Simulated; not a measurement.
Results of a calculation; reference values are marked as such.
Ag XXXVII, 11 electrons, occupied as [He] 2s2 2p5.75 3s1 3p0.25 (fractional occupations, a model configuration). Level of theory: Dirac Kohn-Sham, BLYP, spin-unpolarised, spherical densities, finite nucleus; open shells fill j = l - 1/2 first; Fermi nuclear charge, rms radius 4.5454 fm (a radial shooting solver on a logarithmic mesh with Libxc functionals).

Unscreened Slater integrals over Kohn-Sham orbitals (eV). Large and small components are both included. Empty in this configuration: 3p3/2.

integral,value
"F0(3p1/2,3p1/2)",80.991
"F0(3p1/2,3s1/2)",78.652
"G1(3p1/2,3s1/2)",49.807
"F0(3p1/2,2p3/2)",106.49
"G2(3p1/2,2p3/2)",11.881
"F0(3p1/2,2p1/2)",107.40
"G0(3p1/2,2p1/2)",11.436
"F0(3p1/2,3p3/2)",80.027
"G2(3p1/2,3p3/2)",39.835
"F0(3s1/2,3s1/2)",76.775
"F0(3s1/2,2p3/2)",100.43
"G1(3s1/2,2p3/2)",10.474
"F0(3s1/2,2p1/2)",101.13
"G1(3s1/2,2p1/2)",10.593
"F0(3s1/2,3p3/2)",77.808
"G1(3s1/2,3p3/2)",50.076
"F0(2p3/2,2p3/2)",212.98
"F2(2p3/2,2p3/2)",101.65
"F0(2p3/2,2p1/2)",217.48
"G2(2p3/2,2p1/2)",100.97
"F0(2p3/2,3p3/2)",104.42
"F2(2p3/2,3p3/2)",27.283
"G0(2p3/2,3p3/2)",10.871
"G2(2p3/2,3p3/2)",12.014
"F0(2p1/2,2p1/2)",222.35
"F0(2p1/2,3p3/2)",105.28
"G2(2p1/2,3p3/2)",11.861
"F0(3p3/2,3p3/2)",79.112
"F2(3p3/2,3p3/2)",39.652

Run time: the run behind this took 0.05 s of wall time on one thread (processor not recorded).
